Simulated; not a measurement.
`O[SiH](F)[SiH2]F` → `O[Si]F` + `F[SiH3]` at 600 K and 1 bar (silylene formation by 1,1-elimination).

Isolated molecules relaxed with PBE0-D4/def2-TZVP; ΔE leaves out vibrations. CBS: MP2 limit from def2 TZ/QZ plus the TZ coupled-cluster correction, frozen cores. This one scheme is used for every species. One conformer a species, not always the lowest.

| species | CCSD(T)/CBS energy (Eh) | H − E (kJ/mol) | S (J/(mol·K)) |
| --- | --- | --- | --- |
| `O[SiH](F)[SiH2]F` | -855.49429 | 185.1 | 456.2 |
| `O[Si]F` | -464.72778 | 73.4 | 309.1 |
| `F[SiH3]` | -390.72345 | 101.0 | 280.0 |

H − E and S are ideal-gas, rigid-rotor, harmonic terms from PBE0-D4/def2-TZVP, for one conformer and one mirror image of each species. 1 Eh = 2625.50 kJ/mol, R = 8.31446 J/(mol·K).

By hand: ΔE, ΔH, ΔS and ΔG.

ΔE = (-464.72778) + (-390.72345) − (-855.49429) = 0.04306 Eh = 113.1 kJ/mol. Δ(H − E) = 73.4 + 101.0 − 185.1 = -10.7, so ΔH = 102.4 kJ/mol. ΔS = 309.1 + 280.0 − 456.2 = 132.9 J/(mol·K). ΔG = 102.4 − 600 × (132.9)/1000 = 22.7 kJ/mol.

By hand: the equilibrium constant, and the temperature at which ΔG would vanish if ΔH and ΔS stayed fixed.

log₁₀ K = −ΔG/(RT ln 10) = -2.0. ΔG = 0 at ΔH/ΔS = 771 K.

The number of gas molecules changes by +1, which sets the sign of ΔS. A doubt of 5 kJ/mol in ΔE shifts log₁₀ K by 0.4 here. Other conformers and mirror images would add mixing entropy, several J/(mol·K) or more a flexible species. Modes under 60 cm⁻¹, often nearly free rotors, make the harmonic entropy too high. These are equilibria of isolated gas molecules and say nothing of rates. Largest T1 diagnostic: 0.015 (customary marks: 0.02 for closed shells, 0.045 for open ones).

Wall times of runs on species here (4 to 9 atoms): PBE0-D4/def2-TZVP relaxation (3 runs), 2.8 to 34 s each; PBE0-D4/def2-TZVP vibrational analysis (3 runs), 7.5 to 76 s each. They ran on 2 to 4 threads of Arm Neoverse V2 (where recorded). Some hosts were shared, so the times are rough. The program was a development build.
